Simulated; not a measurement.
## One molecule, several partners

C₂H₂ (SMILES C#C) beside different partners, each pair relaxed from a docking trial to one local arrangement, named by its closest contact against the van der Waals radii; a more strongly bound one may exist. Pairs that react, share a proton or have a doubtful reference are left out. Counterpoise interaction energies from the frozen fragments; negative means bound. Gas-phase electronic energies, without zero-point energy, by CCSD(T) at an estimated basis limit (MP2 extrapolated from triple and quadruple zeta, plus CCSD(T) − MP2 in triple zeta); the program, def2-TZVPPD and QZVPPD, frozen cores, on PBE0-D4/def2-TZVP structures. Extrapolation: Hartree–Fock as exp(−7.88 √X), correlation as X^−2.97.

```csv
partner,"closest contact, atom of C₂H₂ first (Å)",interaction energy (kcal/mol)
CH₄S (SMILES CS),H···S 2.71,-2.50
NH₄⁺,C···H 2.14,?
HF,C···H 2.17,-4.43
N₂,H···N 2.60,-0.77
GeH₄,C···Ge 3.81,-1.11
SiH₄O (SMILES [SiH3]O),C···Si 3.49,-1.75
```

Q: What is the interaction energy with NH₄⁺? (Judge from chemistry; the value comes from the calculation.)

A: Computed: -11.64 kcal/mol. It counts from the two fragments frozen as in the pair.

Q: Which of these pairs would not bind at these structures without electron correlation? (Judge from chemistry; the calculation decides.)

A: Computed: SiH₄O (SMILES [SiH3]O), GeH₄: the Hartree–Fock interaction is repulsive at this distance, so correlation does the binding there; at its own, longer distance Hartree–Fock may still bind a polar pair.

T1 diagnostic: at most 0.014. The filled d shells of Ge are correlated in sets not built for that, so values that involve them are less sure.

For scale, one of the runs: CCSD(T)/def2-TZVPPD, 264 basis functions, launched by `dft run in.yaml --threads 4 --pin off --events-out ev --progress --plain --max-ram 9574MiB`. Time: 2 min of wall clock on 4 CPU threads of an Arm Neoverse V1; the host was shared. Peak host memory: 6.3 GiB.
